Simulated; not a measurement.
```xyz
13

C     0.3150    2.1316   -0.0114
Si    0.1945    0.4223    0.6937
O     1.6523   -0.1554    1.1843
O    -0.4598   -0.5324   -0.4645
Si   -0.9892   -2.0489   -0.7721
H     0.9419    2.1439   -0.9074
H     0.7434    2.8241    0.7168
H    -0.6742    2.5002   -0.2941
H    -0.6477    0.3588    1.9107
H     2.3872   -0.1128    0.5712
H     0.1457   -2.9114   -1.1920
H    -1.9838   -1.9823   -1.8713
H    -1.6254   -2.6378    0.4360
```

The species carries charge 0 and has multiplicity 1.

(1) List the ωB97M-V/def2-TZVPP orbital energies in eV (the Gaussian-basis code of the program). (Best estimate.)

Answers

(1) Computed: Occupied: -1807.59, -1807.41, -526.09, -526.04, -280.94, -148.50, -148.40, -102.66, -102.63, -102.59, -102.55, -102.50, -102.50, -31.05, -30.42, -22.42, -19.03, -17.76, -15.59, -14.60, -14.16, -14.11, -13.64, -13.34, -12.64, -12.15, -11.44, -11.16, -10.78. Lowest empty: 1.82, 2.44, 2.82, 3.34, 3.40, 3.80, 3.99, 4.35.

Wall times of runs on this molecule (13 atoms): B97M-V/def2-TZVPP single point, 12 s; wB97M-V/def2-TZVPP single point, 16 s. They ran on 4 threads of Arm Neoverse V1. The hosts were shared with other jobs. The program was a development build.
